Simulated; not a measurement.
Results of a calculation; reference values are marked as such.
Kinetic energies: the exact non-interacting value of the Kohn-Sham orbitals and orbital-free approximations, as 100 (|E| - |E exact|)/|E exact|, negative where the magnitude is too small. Species: Rf2+ [Rn] 5f14 7s2; Te+ [Kr] 4d10 5s2 5p3. Code: a radial shooting solver on a logarithmic mesh with Libxc functionals. Model: non-relativistic Kohn-Sham, exchange-only PBE, spin-polarised, spherical densities, point nucleus. Every spin shell is full or empty, so the densities are truly spherical. Functionals are evaluated on that one density, not self-consistently.

functional	Rf2+	Te+
exact (hartree)	34334.1	6610.74
Thomas-Fermi	-4.23	-5.23
TF + vW	+28.17	+35.79
TF + vW/5	+2.25	+2.97
APBEK	+0.06	+0.12
Thakkar	-0.84	-0.59
PG1	+11.22	+14.84
DePristo-Kress	-0.19	-0.10
Ernzerhof	-0.45	-0.40

Of two timed runs behind this, the shorter took 0.15 s of wall time and the longer 0.23 s, on one thread (processor not recorded).
